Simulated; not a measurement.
The gradient vanishes at this geometry of B5.

```xyz
5

B      0.9961     0.0000     0.0002
B     -0.4889     0.9999    -0.0001
B     -0.4889    -0.9999    -0.0001
B     -0.0095     0.0000     1.1754
B     -0.0089     0.0000    -1.1754
```
Charge 0, spin multiplicity 2.

### Question
A frequency calculation with PBE0-D3(BJ)/def2-TZVP, unrestricted follows. What does it show?

### Answer
First-order saddle, 112i cm⁻¹. Vibrational wavenumbers (cm⁻¹): 112i, 462, 629, 662, 662, 703, 919, 1164, 1224. The lowest imaginary mode moves mainly B2, B3, B1. Stepping along it and relaxing lowers the energy by 0.14 kcal/mol: the network is kept, and the end is three-dimensional, 9 bonds (2 B with 3 neighbours, 3 B with 4 neighbours) (that point against this one: B–B 1.56/1.65 against 1.55/1.62 Å, perhaps another electronic state), and the point group is then C2v (minimum). The finite-difference Hessian keeps the D3 coordination weights fixed. Another start of this set ends 51.8 kcal/mol lower than the final point (planar, 7 bonds (2 B with 2 neighbours, 2 B with 3 neighbours, 1 B with 4 neighbours); C2v). The multiplicity was held at 2; other spin states were not compared, and one may lie lower. At the first point: <S²> is 0.99 against 0.75 for a pure state. At the end point: <S²> is 0.89 against 0.75 for a pure state.
